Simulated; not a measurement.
CH7AlN2 (`C[NH][AlH][NH2]`). The species carries charge 0 and has multiplicity 1.

```xyz
11

C     1.4417   -0.5100   -0.6860
N     0.1475    0.0067   -1.0696
Al   -1.2227    0.4696   -0.0481
N    -1.1095    0.3228    1.7122
H     1.6312   -1.5133   -1.0876
H     2.2663    0.1374   -1.0094
H     1.5089   -0.5871    0.4022
H     0.0587    0.0970   -2.0703
H    -2.5455    1.0155   -0.7187
H    -1.8572    0.5738    2.3376
H    -0.3194   -0.0125    2.2376
```

(1) What are the harmonic wavenumbers in cm⁻¹ at PBE0-D4/def2-TZVP (finite differences of forces, unscaled)? (An estimate is asked.)

(2) Is this a minimum?

(3) Give the ideal-gas thermochemistry at 298.15 K and 1 bar (rigid rotor, harmonic oscillator; point group Cs, symmetry number 1).

(4) And at 400, 500, 600, 800 and 1000 K?

(5) Rotational constants (cm⁻¹)?

Answers

(1) Computed: 103, 129, 156, 312, 315, 355, 465, 528, 581, 654, 738, 854, 1083, 1139, 1162, 1401, 1459, 1482, 1515, 1569, 1945, 3002, 3044, 3098, 3609, 3616, 3705.

(2) Yes, all 27 modes are real.

(3) Zero-point energy 227.4 kJ/mol; H(298) − E = 248.4 kJ/mol; entropy 334.6 J/(mol·K), of which translation 162.5, rotation 106.6, vibration 65.5; G(298) − E = 148.6 kJ/mol.

(4) 
```tsv
T (K)	H − E (kJ/mol)	S (J/mol/K)	G − E (kJ/mol)
400	260.3	368.9	112.8
500	273.8	398.8	74.4
600	288.7	426.0	33.1
800	322.0	473.8	-57.0
1000	358.9	514.9	-156.0
```

(5) 0.3782, 0.118, 0.09151.

Wall-clock times of runs on this molecule (11 atoms): PBE0-D4/def2-TZVP relaxation, 36 s; PBE0-D4/def2-TZVP vibrational analysis, 3.1 min. They ran on 2 threads of Arm Neoverse V1. The hosts were shared with other jobs. The program was a development build.
